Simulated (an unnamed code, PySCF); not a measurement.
Reaction 2 R1 → P1 + P2, each structure at its B3LYP-D3(BJ)/def2-SVP stationary point, reached from a drawn start (curvature not checked).
R1, H3O3Sn (SMILES [OH][Sn]([OH])[OH]) (charge 0, multiplicity 2, Z-matrix in Å and degrees):
```
Sn
O 1 2.0158
H 2 0.9703 1 111.03
O 1 2.0159 2 104.76 3 -33.57
H 4 0.9703 1 111.09 2 -144.30
O 1 2.0160 2 104.86 3 -143.68
H 6 0.9703 1 111.06 2 -34.12
```
P1, H2O2Sn (SMILES [OH][Sn][OH]) (charge 0, multiplicity 1):
```json
[
 {"atom": "O", "x (Å)": "1.2795", "y (Å)": "-0.3191", "z (Å)": "-0.7773"},
 {"atom": "Sn", "x (Å)": "-0.4107", "y (Å)": "0.7020", "z (Å)": "-1.1735"},
 {"atom": "O", "x (Å)": "-1.3450", "y (Å)": "0.4312", "z (Å)": "0.5900"},
 {"atom": "H", "x (Å)": "1.3566", "y (Å)": "-0.7268", "z (Å)": "0.0976"},
 {"atom": "H", "x (Å)": "-0.8804", "y (Å)": "-0.0872", "z (Å)": "1.2631"}
]
```
P2: H4O4Sn (SMILES [OH][Sn]([OH])([OH])[OH]), charge 0, multiplicity 1.

P less R. No zero-point or thermal terms; singlets are restricted closed shells; open shells are unrestricted; no spin–orbit coupling. One arrangement of each flexible species, with no search for the lowest.

Cores are frozen in the correlated methods. In cc and def2 sets filled d and f shells under p-block atoms count as core. CBS(a, b) extrapolates the correlation energy as X⁻³ and adds the Hartree–Fock energy of set b.

The values were computed with the unnamed code; PySCF for the D3/D4 terms. Each number belongs to the level named beside it. Elements past Kr take the def2 small-core potentials, without spin–orbit coupling.

PBE/def2-TZVPPD gives -162.0 kJ/mol for the reaction energy.

Q: Predict the shift from PBE, with its sign, for: PBE-D3(BJ)/def2-TZVPPD, r2SCAN/def2-TZVPPD, B3LYP/def2-TZVPPD, wB97M-V/def2-TZVPPD, MP2/CBS(def2-TZVPPD, def2-QZVPPD), MP2/CBS(def2-TZVPPD, def2-QZVPPD) + ΔCCSD(T)/def2-TZVPPD.

A: PBE-D3(BJ)/def2-TZVPPD -0.6; r2SCAN/def2-TZVPPD -2.6; B3LYP/def2-TZVPPD -17.6; wB97M-V/def2-TZVPPD -37.1; MP2/CBS(def2-TZVPPD, def2-QZVPPD) -49.6; MP2/CBS(def2-TZVPPD, def2-QZVPPD) + ΔCCSD(T)/def2-TZVPPD -49.5 kJ/mol. 0 of 6 lie above PBE; the widest gap is to MP2/CBS(def2-TZVPPD, def2-QZVPPD).
